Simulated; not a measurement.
Coupled-cluster diagnostics for NbCpOF2 (C5H5F2NbO).

Geometry of the singlet (PBE0-D4/def2-SVP):

```xyz
14

Nb    0.9784   -0.7611    0.6178
C    -0.1861    1.4546    0.0941
C    -1.1298    0.5840    0.6821
C    -1.2955   -0.5372   -0.1750
C    -0.4451   -0.3577   -1.2947
C     0.2511    0.8661   -1.1173
H     0.1892    2.3816    0.5268
H    -1.6210    0.7272    1.6440
H    -1.9479   -1.3925   -0.0010
H    -0.3290   -1.0529   -2.1252
H     1.0082    1.2712   -1.7881
O     1.0249   -2.4146    0.2462
F     0.8135   -0.6669    2.4886
F     2.6890   -0.1018    0.2018
```

In the def2 sets Nb takes a core potential; there is no spin–orbit coupling. Correlated methods freeze 8 core orbitals; core or outer-core shells of Nb are correlated, in sets that lack core-valence functions.

Estimate the CCSD(T) correlation energy, the shares of MP2 and (T), T1 and the reference's ⟨S²⟩ for: charge 0, singlet, own geometry in def2-SVP; and the rough time on 2 threads of AMD EPYC 7R13 on a shared host and a share (18 GiB) of an NVIDIA H100 80GB HBM3.


| state | basis | correlation (eV) | MP2 share (%) | (T) share (%) | T1 | ⟨S²⟩ (pure) | wall time |
| --- | --- | --- | --- | --- | --- | --- | --- |
| charge 0, singlet, own geometry | def2-SVP | -44.743 | 96.7 | 4.3 | 0.019 | 0.00 (0.00) | 8.5 s |
Customary marks for T1 are 0.02 (closed shells), 0.045 (open shells) and about 0.05 (3d metals). T1 stays under 0.02 throughout.
